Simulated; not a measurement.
Task: Calculated with a radial shooting solver on a logarithmic mesh with Libxc functionals: scalar-relativistic Kohn-Sham, exchange-only LDA, spin-polarised, spherical densities, finite nucleus; open shells are filled with parallel spins first (spin-orbit coupling, left out, can overturn this in heavy ions); Fermi nuclear charge, rms radius of each element as measured or else 0.836 A^(1/3) + 0.57 fm. Response by self-consistent Sternheimer equations with the Hartree and adiabatic exchange-only LDA kernel, the relativistic mass of each level held fixed and spin-orbit coupling left out. For heavy and open-shell atoms this level of theory can miss by tens of per cent. Estimate the static dipole polarisabilities of Bk2+ ([Rn] 5f9) and Os ([Xe] 4f14 5d6 6s2) and the C6 coefficients of the three pairs.

Result: alpha = 12.95 and 58.12 bohr^3; C6 = 89.73 (Bk2+-Bk2+), 216.1 (Bk2+-Os), 656.3 (Os-Os) hartree bohr^6.

Run times: of two timed runs behind this, the shorter took 1.9 s of wall time and the longer 4.9 s, on one thread (processor not recorded).
